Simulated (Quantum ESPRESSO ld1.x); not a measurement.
All-electron atom: Pa6+ in [Hg] 6p5.

Method: scalar-relativistic Kohn-Sham, LDA (Slater exchange, VWN5 correlation), spin-polarised, spherical densities, point nucleus; open shells are filled with parallel spins first; computed with ld1.x of Quantum ESPRESSO 7.5.

Energy parts (hartree):
part                      energy
total                 -27185.298
kinetic                31860.687
electron-nucleus      -68517.869
Hartree                 9918.534
exchange-correlation    -446.650

Orbitals (lengths in bohr, moments of r in powers of bohr; r(90%) holds 90 % of the orbital's charge):
orbital,occ.,eigenvalue (hartree),<r>,<r^4>,<r^2>,r(90%)
1s up,1,-4154.21,0.01387,2.072e-07,0.0002697,0.0257
1s down,1,-4154.20,0.01387,2.072e-07,0.0002697,0.0257
2s up,1,-775.667,0.05825,0.00002855,0.004038,0.0909
2s down,1,-775.665,0.05825,0.00002855,0.004038,0.0909
2p up,3,-647.096,0.05414,0.00002576,0.003593,0.0886
2p down,3,-647.094,0.05414,0.00002576,0.003593,0.0886
3s up,1,-197.057,0.1503,0.001009,0.02587,0.221
3s down,1,-197.056,0.1503,0.001009,0.02587,0.221
3p up,3,-161.289,0.1543,0.001196,0.02765,0.231
3p down,3,-161.288,0.1543,0.001196,0.02765,0.231
3d up,5,-129.786,0.1403,0.0009216,0.02300,0.217
3d down,5,-129.785,0.1403,0.0009216,0.02300,0.217
4s up,1,-51.7698,0.3260,0.02056,0.1199,0.466
4s down,1,-51.7678,0.3260,0.02056,0.1199,0.466
4p up,3,-40.0824,0.3508,0.02848,0.1397,0.507
4p down,3,-40.0804,0.3508,0.02848,0.1397,0.507
4d up,5,-28.1701,0.3644,0.03596,0.1528,0.539
4d down,5,-28.1678,0.3643,0.03596,0.1527,0.539
4f up,7,-15.4723,0.3620,0.04239,0.1537,0.562
4f down,7,-15.4700,0.3620,0.04238,0.1537,0.562
5s up,1,-13.4407,0.6801,0.3742,0.5168,0.960
5s down,1,-13.4360,0.6800,0.3739,0.5167,0.960
5p up,3,-9.82856,0.7648,0.6133,0.6560,1.09
5p down,3,-9.82326,0.7645,0.6120,0.6555,1.09
5d up,5,-5.98351,0.8958,1.235,0.9091,1.30
5d down,5,-5.97545,0.8947,1.228,0.9068,1.30
6s up,1,-4.05306,1.433,7.204,2.281,2.01
6s down,1,-4.02723,1.432,7.187,2.277,2.01
6p up,3,-3.06770,1.675,13.53,3.119,2.36
6p down,2,-3.03958,1.677,13.61,3.124,2.36

The highest occupied level is 6p down at -82.711 eV. Spin moment in Bohr magnetons: 1. The density falls to 0.001 e/bohr^3 at r = 3.21 bohr.

The calculation behind this took 0.87 s (wall time) on one thread (processor not recorded).
